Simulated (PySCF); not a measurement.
PySCF input (BP86/def2-TZVPD):

```python
from pyscf import gto, scf, dft

mol = gto.M(
    atom='''
    O    -0.00000000   -0.00000000   -0.51622979
    O     0.00000000    0.00000000    0.51622979
    ''',
    basis='def2-tzvpd',
    charge=2,
    spin=0,
    verbose=4,
)

mf = dft.RKS(mol, xc='bp86').density_fit(auxbasis='def2-universal-jkfit')
mf.grids.level = 3
mf.conv_tol = 1e-9
mf.max_cycle = 100
mf.max_memory = 1500
mf.kernel()
if not mf.converged:
    mf = mf.newton()
    mf.kernel(mf.make_rdm1())
mf.analyze()
```

End of the output:

```
Extra cycle  E= -149.050039287043  delta_E= -1.42e-13  |g|= 4.15e-08  |ddm|= 1.2e-07
converged SCF energy = -149.050039287043
**** SCF Summaries ****
Total Energy =                        -149.050039287042722
Nuclear Repulsion Energy =              32.802583418209942
One-electron Energy =                 -254.819977981905083
Two-electron Energy =                   72.967355276652427
Two-electron Coulomb Energy =           89.154422093667890
DFT Exchange-Correlation Energy =      -16.187066817015463
HOMO-LUMO gap [eV] =                     9.185394407200857
**** MO energy ****
MO #1   energy= -20.0439314063296  occ= 2
MO #2   energy= -20.0433347675806  occ= 2
MO #3   energy= -2.39180219691733  occ= 2
MO #4   energy= -1.63437243059624  occ= 2
MO #5   energy= -1.52914838303496  occ= 2
MO #6   energy= -1.52914838303496  occ= 2
MO #7   energy= -1.46215045387085  occ= 2
MO #8   energy= -1.12459343268678  occ= 0
MO #9   energy= -1.12459343268677  occ= 0
MO #10  energy= -0.494587702731156 occ= 0
MO #11  energy= -0.473143655039275 occ= 0
MO #12  energy= -0.379702007412253 occ= 0
MO #13  energy= -0.379702007412175 occ= 0
MO #14  energy= -0.333728109094592 occ= 0
MO #15  energy= -0.29768954469001  occ= 0
MO #16  energy= -0.279802148925679 occ= 0
MO #17  energy= -0.279786430614894 occ= 0
MO #18  energy= -0.248969227841293 occ= 0
MO #19  energy= -0.248969227841229 occ= 0
MO #20  energy= -0.130640670578872 occ= 0
MO #21  energy= -0.0887257795715666 occ= 0
MO #22  energy= -0.079423060086699 occ= 0
MO #23  energy= -0.0794230600866656 occ= 0
MO #24  energy= -0.0547835553270145 occ= 0
MO #25  energy= -0.0547835553269986 occ= 0
MO #26  energy= -0.0182252698766543 occ= 0
MO #27  energy= -0.0182252698766532 occ= 0
MO #28  energy= -0.017246945333531 occ= 0
MO #29  energy= -0.0172185270202955 occ= 0
MO #30  energy= -0.00125269954891014 occ= 0
MO #31  energy= 0.0162170611873105 occ= 0
MO #32  energy= 0.226000619409859  occ= 0
MO #33  energy= 0.293000503821787  occ= 0
MO #34  energy= 0.36056668546509   occ= 0
MO #35  energy= 0.360566685465166  occ= 0
MO #36  energy= 0.543354367544507  occ= 0
MO #37  energy= 0.543363708431215  occ= 0
MO #38  energy= 0.639462669103457  occ= 0
MO #39  energy= 0.652541414190725  occ= 0
MO #40  energy= 0.652541414190773  occ= 0
MO #41  energy= 0.973300268563257  occ= 0
MO #42  energy= 0.973307123012614  occ= 0
MO #43  energy= 1.15663347772196   occ= 0
MO #44  energy= 1.36515969529822   occ= 0
MO #45  energy= 1.36515969529822   occ= 0
MO #46  energy= 1.55337344096533   occ= 0
MO #47  energy= 1.55337344096535   occ= 0
MO #48  energy= 1.60631691662253   occ= 0
MO #49  energy= 1.88221956896438   occ= 0
MO #50  energy= 2.15146528016914   occ= 0
MO #51  energy= 2.15146528016921   occ= 0
MO #52  energy= 2.3197046420983    occ= 0
MO #53  energy= 2.33197858622233   occ= 0
MO #54  energy= 3.026348552018     occ= 0
MO #55  energy= 3.47177076128801   occ= 0
MO #56  energy= 3.47177124990984   occ= 0
MO #57  energy= 3.70882015362998   occ= 0
MO #58  energy= 3.70882015363003   occ= 0
MO #59  energy= 3.75095032186016   occ= 0
MO #60  energy= 3.75095032186018   occ= 0
MO #61  energy= 4.2018907100375    occ= 0
MO #62  energy= 4.20189071003756   occ= 0
MO #63  energy= 4.33643093377672   occ= 0
MO #64  energy= 5.02985977911099   occ= 0
MO #65  energy= 5.02986050290293   occ= 0
MO #66  energy= 5.05521533254697   occ= 0
MO #67  energy= 5.05521801484079   occ= 0
MO #68  energy= 5.22071454241348   occ= 0
MO #69  energy= 5.22071454241348   occ= 0
MO #70  energy= 5.29970178135998   occ= 0
MO #71  energy= 5.29970478340892   occ= 0
MO #72  energy= 5.60516992066901   occ= 0
MO #73  energy= 5.60516992066902   occ= 0
MO #74  energy= 5.61779371137104   occ= 0
MO #75  energy= 6.77669630270322   occ= 0
MO #76  energy= 6.77669630270326   occ= 0
MO #77  energy= 6.77776251070601   occ= 0
MO #78  energy= 7.21730039276024   occ= 0
MO #79  energy= 42.0203595468209   occ= 0
MO #80  energy= 42.7633182402501   occ= 0
 ** Mulliken pop on meta-lowdin orthogonal AOs  **
 ** Mulliken pop  **
pop of  0 O 1s            1.99994
pop of  0 O 2s            1.70197
pop of  0 O 3s            0.01699
pop of  0 O 4s            0.00039
pop of  0 O 5s            0.00124
pop of  0 O 6s            0.00050
pop of  0 O 2px           0.94736
pop of  0 O 2py           0.94736
pop of  0 O 2pz           1.22190
pop of  0 O 3px           0.04204
pop of  0 O 3py           0.04204
pop of  0 O 3pz           0.02406
pop of  0 O 4px           0.00000
pop of  0 O 4py           0.00000
pop of  0 O 4pz           0.00681
pop of  0 O 5px           0.00032
pop of  0 O 5py           0.00032
pop of  0 O 5pz           0.00050
pop of  0 O 3dxy          0.00000
pop of  0 O 3dyz          0.00686
pop of  0 O 3dz^2         0.01979
pop of  0 O 3dxz          0.00686
pop of  0 O 3dx2-y2       0.00000
pop of  0 O 4dxy          0.00000
pop of  0 O 4dyz          0.00030
pop of  0 O 4dz^2         0.00212
pop of  0 O 4dxz          0.00030
pop of  0 O 4dx2-y2       0.00000
pop of  0 O 5dxy          0.00000
pop of  0 O 5dyz          0.00213
pop of  0 O 5dz^2         0.00140
pop of  0 O 5dxz          0.00213
pop of  0 O 5dx2-y2       0.00000
pop of  0 O 4f-3          0.00000
pop of  0 O 4f-2          0.00000
pop of  0 O 4f-1          0.00098
pop of  0 O 4f+0          0.00240
pop of  0 O 4f+1          0.00098
pop of  0 O 4f+2          0.00000
pop of  0 O 4f+3          0.00000
pop of  1 O 1s            1.99994
pop of  1 O 2s            1.70197
pop of  1 O 3s            0.01699
pop of  1 O 4s            0.00039
pop of  1 O 5s            0.00124
pop of  1 O 6s            0.00050
pop of  1 O 2px           0.94736
pop of  1 O 2py           0.94736
pop of  1 O 2pz           1.22190
pop of  1 O 3px           0.04204
pop of  1 O 3py           0.04204
pop of  1 O 3pz           0.02406
pop of  1 O 4px           0.00000
pop of  1 O 4py           0.00000
pop of  1 O 4pz           0.00681
pop of  1 O 5px           0.00032
pop of  1 O 5py           0.00032
pop of  1 O 5pz           0.00050
pop of  1 O 3dxy          0.00000
pop of  1 O 3dyz          0.00686
pop of  1 O 3dz^2         0.01979
pop of  1 O 3dxz          0.00686
pop of  1 O 3dx2-y2       0.00000
pop of  1 O 4dxy          0.00000
pop of  1 O 4dyz          0.00030
pop of  1 O 4dz^2         0.00212
pop of  1 O 4dxz          0.00030
pop of  1 O 4dx2-y2       0.00000
pop of  1 O 5dxy          0.00000
pop of  1 O 5dyz          0.00213
pop of  1 O 5dz^2         0.00140
pop of  1 O 5dxz          0.00213
pop of  1 O 5dx2-y2       0.00000
pop of  1 O 4f-3          0.00000
pop of  1 O 4f-2          0.00000
pop of  1 O 4f-1          0.00098
pop of  1 O 4f+0          0.00240
pop of  1 O 4f+1          0.00098
pop of  1 O 4f+2          0.00000
pop of  1 O 4f+3          0.00000
 ** Mulliken atomic charges  **
charge of    0O =      1.00000
charge of    1O =      1.00000

WARN: System has nonzero charge 2; the dipole moment is origin-dependent.
Location of origin: [0. 0. 0.]

Dipole moment(X, Y, Z, Debye):  0.00000,  0.00000, -0.00000
```
